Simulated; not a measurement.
# One step, several reactants

1,2-elimination: in every member these bonds form or tighten: H–O; these break or loosen: H–S, O–Si. Only the spectator groups change.

Gas-phase electronic energies, without zero-point energy, by CCSD(T) at an estimated basis limit (MP2 extrapolated from triple and quadruple zeta, plus CCSD(T) − MP2 in triple zeta); the program, def2-TZVPP and QZVPP, frozen cores, on PBE0-D4/def2-TZVP structures. Extrapolation: Hartree–Fock as exp(−7.88 √X), correlation as X^−2.97. All energies, in kcal/mol, count from the reactant; the end structure is reached by relaxing down from the saddle. Brackets give SMILES, or, where every atom is bracketed, only which atoms are joined. Steps whose reference was doubtful or whose search ended elsewhere are left out.

| reactants | products | saddle | end structure | saddle by PBE0-D4/TZ |
| --- | --- | --- | --- | --- |
| SiH₂SOF₂ ([OH][Si]([F])([F])[SH]) | SiSF₂ ([F][Si]([F])[S]) + H₂O, still joined by a dative O–Si bond | 40.34 | 32.40 | 36.95 |
| SiH₄SO₃ ([OH][Si]([OH])([OH])[SH]) | SiH₂SO₂ ([OH][Si]([OH])[S]) + H₂O, still joined by a dative O–Si bond | 37.06 | 30.07 | 33.82 |
| CH₆OSSi ([CH3][SiH]([OH])[SH]) | CH₄SSi ([CH3][SiH][S]) + H₂O, still joined by a dative O–Si bond | 38.57 | 33.49 | 35.70 |
| CH₆OSSi ([CH3][O][SiH2][SH]) | SiH₂S ([SiH2][S]) + CH₄O ([CH3][OH]), still joined by a dative O–Si bond | 35.89 | 29.60 | 33.71 |
| Si₂H₆SO ([OH][SiH]([SiH3])[SH]) | Si₂H₄S ([SiH3][SiH][S]) + H₂O, still joined by a dative O–Si bond | ? | 32.93 | 35.80 |

(1) What is the height of the saddle for Si₂H₆SO ([OH][SiH]([SiH3])[SH])? (An estimate is asked for; the value comes from the calculation.)

(2) How do the PBE0-D4 saddles lie against the coupled-cluster estimate?

No T1 diagnostic of these runs exceeds 0.015.

For scale, one of the runs: CCSD(T)/def2-TZVPP, 241 basis functions, launched by `dft run in.yaml --threads 4 --pin off --events-out ev --progress --plain --max-ram 9574MiB`. Time: 25 s of wall clock on 4 CPU threads of an Intel Xeon 6975P-C; the host was shared. Peak host memory: 4.5 GiB.

## Answers

(1) By the calculation: 38.43 kcal/mol relative to the reactant, between the members at 37.06 and 38.57.

(2) All lower, by 2.18 to 3.40 kcal/mol.
